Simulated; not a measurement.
Values are calculated unless marked as measured or tabulated.
All-electron atom: Fr in [Rn] 7s1. Code: a radial shooting solver on a logarithmic mesh with Libxc functionals. Model: Dirac Kohn-Sham, PBE, spin-unpolarised, spherical densities, point nucleus.

Spin-orbit splittings of the eigenvalues, e(l+1/2) - e(l-1/2), with zeta = 2 splitting/(2l+1) and mean radii in bohr:

shell,occ.,splitting (eV),zeta (eV),<r> j=l-1/2,<r> j=l+1/2
2p,6,2910,1940,0.05011,0.05967
3p,6,660.4,440.3,0.1506,0.1679
3d,10,137.5,55.02,0.1453,0.1505
4p,6,167.1,111.4,0.3495,0.3849
4d,10,31.06,12.43,0.3850,0.3960
4f,14,7.618,2.177,0.3945,0.4002
5p,6,35.77,23.85,0.7893,0.8720
5d,10,4.962,1.985,1.017,1.050
6p,6,4.549,3.033,2.056,2.353
7p,0,0.2006,0.1338,7.824,8.839

Cost: the run behind this took 0.29 s of wall time on one thread of Arm Neoverse N1. The host was shared with other jobs.
